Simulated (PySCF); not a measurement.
C3H3, doublet (typed; the unrestricted solution is spin-contaminated), geometry from GFN2-xTB; CCSD/def2-SV(P) (PySCF).

A correct input:

PySCF was given this input:
```python
from pyscf import gto, scf, cc

mol = gto.Mole()
mol.atom = '''
    C     0.001157    0.010032    0.110390
    C     0.013887    0.120383    1.324638
    C    -0.012957   -0.112321   -1.235932
    H     0.024832    0.215262    2.368646
    H     0.902258   -0.245552   -1.783665
    H    -0.939613   -0.078273   -1.779558
'''
mol.basis = 'def2-sv(p)'
mol.charge = 0
mol.spin = 1
mol.verbose = 4
mol.build()

mf = scf.UHF(mol)
mf.kernel()

mycc = cc.CCSD(mf)
mycc.kernel()
print('E(CCSD) = %.10f' % mycc.e_tot)
```

It converges to -115.52943 Eh.

Edit:
```diff
 mf = scf.UHF(mol)
-mf.kernel()
+mf.kernel
+print('E =', mf.e_tot)
```

Predict the outcome of the edited job.

mf.kernel was named but not called. The script prints E = 0, as no SCF has run by then; the correlated step runs the SCF itself and ends at -115.52943 Eh, so the printed SCF energy alone is wrong.

Edit:
```diff
 '''
-mol.basis = 'def2-sv(p)'
+mol.basis = 'deef2-sv(p)'
 mol.charge = 0
```

What does the program do after this edit?

The basis name is misspelt as deef2-sv(p). The program stops before any SCF cycle: `pyscf.lib.exceptions.BasisNotFoundError: deef2-sv(p)`.

Edit:
```diff
 mol.atom = '''
-    C     0.001157    0.010032    0.110390
-    C     0.013887    0.120383    1.324638
-    C    -0.012957   -0.112321   -1.235932
-    H     0.024832    0.215262    2.368646
-    H     0.902258   -0.245552   -1.783665
-    H    -0.939613   -0.078273   -1.779558
+C     0.00115726    0.01003220    0.11038988
+C     0.01388675    0.12038277    1.32463807
+C    -0.01295680   -0.11232118   -1.23593195
+H     0.90225786   -0.24555186   -1.78366465
+H    -0.93961264   -0.07827287   -1.77955781
 '''
```

Predict the outcome of the edited job.

The line of atom 4 (H) was lost. The program stops before any SCF cycle: `RuntimeError: Electron number 20 and spin 1 are not consistent`.

Edit:
```diff
 mol.atom = '''
-    C     0.001157    0.010032    0.110390
-    C     0.013887    0.120383    1.324638
-    C    -0.012957   -0.112321   -1.235932
-    H     0.024832    0.215262    2.368646
-    H     0.902258   -0.245552   -1.783665
-    H    -0.939613   -0.078273   -1.779558
+C     0.00218690    0.01895811    0.20860664
+C     0.02624215    0.22749047    2.50320317
+C    -0.02448480   -0.21225627   -2.33557289
+H     0.04692479    0.40678617    4.47609302
+H     1.70502025   -0.46402576   -3.37063769
+H    -1.77561055   -0.14791429   -3.36287688
 '''
```

What does the program do after this edit?

Coordinates in bohr were typed where the program reads ångström. The run doesn't converge: `UCCSD not converged`.
